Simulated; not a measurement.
Correlation energies of CHAlOSe (`[Se]=[C]1[O][AlH]1`) by basis set

```tsv
atom	x (Å)	y (Å)	z (Å)
Se1	1.468	2.026	0.754
C2	0.491	0.682	0.219
O3	0.125	0.291	-1.014
Al4	-0.591	-0.863	0.122
H5	-1.492	-2.135	-0.082
```

Charge 0, multiplicity 1. Correlated methods include outer-core shells of Se, which these sets cover unevenly. Scalar relativity is left out up to krypton. The structure was optimised at the PBE0-D4/def2-TZVP level. Frozen core, restricted reference, the Gaussian-basis code of the program.

| basis | HF (Eh) | MP2 corr. |
| --- | --- | --- |
| def2-SVP | -2754.54809 | -0.60535 |
| def2-TZVPP | -2755.07375 | -0.72733 |
| def2-QZVPP | -2755.13347 | -1.06453 |

Task: Estimate the CCSD correlation energy and the (T) correction in each basis where they were run (hartree).

Result: 
```csv
basis,CCSD corr.,(T)
def2-SVP,-0.61340,-0.02517
def2-TZVPP,-0.73150,-0.03753
```

Wall times of runs on this molecule (5 atoms): PBE0-D4/def2-SVP single point, 1.4 s; PBE0-D4/def2-TZVP vibrational analysis, 81 s. They ran on 2 threads of Arm Neoverse V1. The hosts were shared with other jobs. The program was a development build.
